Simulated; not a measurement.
Two members of one family (Series AsX3), computed with an electronic-structure code in the gas phase. Binding counts from free atoms in the multiplicity of their measured ground term, without zero-point energy. A dash marks a value that wasn't run or was left out as unsound. The structures are stationary points that may keep the symmetry of their start. Remarks come from the PBE and PBE0 runs and from stability tests at other levels; not every state was tested. HOMO above LUMO (over both spins in singlets and doublets, within one spin in higher multiplets; at PBE or PBE0), or a gap under 0.15 eV within one spin, warns that the state may not be the lowest or that an electron is smeared out.

First: As(OEt)3 (singlet, charge 0, r2SCAN-D4/def2-SVP geometry).

```xyz
25

As    0.666    0.054    0.841
O    -0.808   -0.958    0.882
C    -0.662   -2.346    1.173
C    -2.041   -2.966    1.204
H    -0.039   -2.830    0.397
H    -0.152   -2.494    2.149
H    -1.980   -4.043    1.422
H    -2.662   -2.486    1.977
H    -2.540   -2.831    0.231
O     1.208   -0.527   -0.760
C     2.326    0.117   -1.365
C     2.639   -0.603   -2.659
H     2.086    1.180   -1.563
H     3.208    0.096   -0.691
H     3.496   -0.134   -3.170
H     2.881   -1.659   -2.464
H     1.768   -0.569   -3.332
O    -0.160    1.508    0.210
C    -0.934    2.288    1.117
C    -1.452    3.498    0.372
H    -1.777    1.685    1.507
H    -0.323    2.605    1.988
H    -2.065    4.131    1.034
H    -0.615    4.101   -0.013
H    -2.069    3.182   -0.483
```

| level | HOMO (eV) | LUMO (eV) | gap (eV) | vertical triplet (eV) | binding per atom (eV) |
| --- | --- | --- | --- | --- | --- |
| PBE-D4/def2-SVP | -5.61 | -0.48 | 5.13 | – | 4.14 |
| PBE-D4/def2-TZVP | -5.79 | -0.72 | 5.08 | 4.68 | 4.11 |
| r2SCAN-D4/def2-TZVP | -6.06 | -0.50 | 5.57 | 4.78 | 4.02 |
| PBE0-D4/def2-SVP | -7.00 | 0.38 | 7.38 | – | 4.05 |
| PBE0-D4/def2-TZVP | -7.10 | 0.16 | 7.26 | 4.93 | 4.02 |

Second: As(NMe2)3 (singlet, charge 0, r2SCAN-D4/def2-SVP geometry).

Cartesian coordinates in Å:
```
As -0.5226 0.8947 -0.2963
N -0.8611 0.2471 1.4113
C -2.1898 0.4687 1.9362
C -0.1838 -0.8970 1.9742
H -2.8703 -0.3985 1.7879
H -2.6508 1.3454 1.4513
H -2.1531 0.6698 3.0251
H 0.8233 -0.9861 1.5412
H -0.0743 -0.7804 3.0710
H -0.7291 -1.8501 1.7995
N 1.3482 0.8630 -0.0765
C 2.1078 1.0802 -1.2944
C 1.8511 1.6681 1.0208
H 2.1589 2.1503 -1.5967
H 1.6654 0.5107 -2.1251
H 3.1472 0.7324 -1.1521
H 1.2189 1.5366 1.9101
H 2.8790 1.3488 1.2761
H 1.8956 2.7553 0.7853
N -0.5308 -0.5283 -1.4900
C -1.7147 -0.6831 -2.3044
C 0.2187 -1.7470 -1.2928
H -1.4492 -1.0247 -3.3245
H -2.2402 0.2814 -2.4027
H -2.4368 -1.4218 -1.8913
H 1.1050 -1.5434 -0.6743
H -0.3785 -2.5455 -0.8031
H 0.5659 -2.1467 -2.2658
```

**Question.** What does the change do? Estimate second minus first.

**Answer.** 
| level | Δ HOMO (eV) | Δ LUMO (eV) | Δ gap (eV) | Δ vertical triplet (eV) | Δ binding per atom (eV) |
| --- | --- | --- | --- | --- | --- |
| PBE-D4/def2-SVP | 1.23 | 0.48 | -0.74 | – | -0.17 |
| PBE-D4/def2-TZVP | 1.26 | 0.41 | -0.85 | – | -0.17 |
| r2SCAN-D4/def2-TZVP | 1.32 | 0.42 | -0.90 | -0.47 | -0.19 |
| PBE0-D4/def2-SVP | 1.30 | 0.48 | -0.82 | – | -0.15 |
| PBE0-D4/def2-TZVP | 1.30 | 0.37 | -0.93 | -0.42 | -0.16 |

Remarks: gap within one spin near zero at PBE or PBE0 (triplet), HOMO above LUMO (triplet).

Wall times with 25 to 28 atoms in the input: PBE-D4/def2-SVP single point (2 runs), 6 to 11 s each; PBE0-D4/def2-SVP single point (2 runs), 11 to 17 s each; PBE-D4/def2-TZVP single point (4 runs), 13 to 83 s each; r2SCAN-D4/def2-TZVP single point (4 runs), 22 s to 2.6 min each; PBE0-D4/def2-TZVP single point (6 runs), 30 s to 4.3 min each; r2SCAN-D4/def2-SVP relaxation (2 runs), 56 s to 2.9 min each. They ran on 4 to 6 threads of Intel Xeon at 2.5 GHz. Launch command of the longest: `dft run in.yaml --threads 4 --pin off --events-out ev --progress --plain --max-ram 6963MiB`. Each time covers all that its run computed. The hosts were shared with other jobs. The program was a development build.
